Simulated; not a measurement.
Computed with an electronic-structure code on PBE0-D4/def2-TZVP structures; ΔE is electronic, products minus reactants. CCSD(T)/CBS is the MP2 limit (def2-TZVPP, def2-QZVPP) plus CCSD(T) − MP2 in def2-TZVPP, frozen cores. This one scheme is used for every species. Functionals use def2-TZVPP. Scalar relativity is left out up to krypton. One conformer a species, not always the lowest.

`C[S][Zn][S]C` + H₂S → `C[S][Zn][SH]` + CH₃SH  (ligand exchange at a Zn–S bond)

```tsv
species	r2SCAN-D4 energy (Eh)
`C[S][Zn][S]C`	-2655.60285
H₂S	-399.37429
`C[S][Zn][SH]`	-2616.30871
CH₃SH	-438.67311
```

Problem. Work out ΔE.

Solution. ΔE = (-2616.30871) + (-438.67311) − (-2655.60285) − (-399.37429) = -0.00468 Eh = -0.13 eV. CCSD(T)/CBS gives -0.13 eV.

Largest T1 diagnostic among the species: 0.014.

In def2-TZVPP, CCSD(T) changes the Hartree–Fock value by +0.06 eV (the triples alone add +0.01 eV) and MP2 by +0.07 eV. From BLYP to BHLYP (50 % exact exchange), in def2-TZVPP and without D4, ΔE moves by −0.04 eV.

Wall-clock times of runs on species here: PBE0-D4/def2-TZVP vibrational analysis (4 runs), 2.9 to 90 s each. They ran on 2 to 4 threads of AMD EPYC 7R13 or Intel Xeon 6975P-C (where recorded), plus one NVIDIA H100 GPU for one of the runs. Some shared hosts and GPUs; development build.
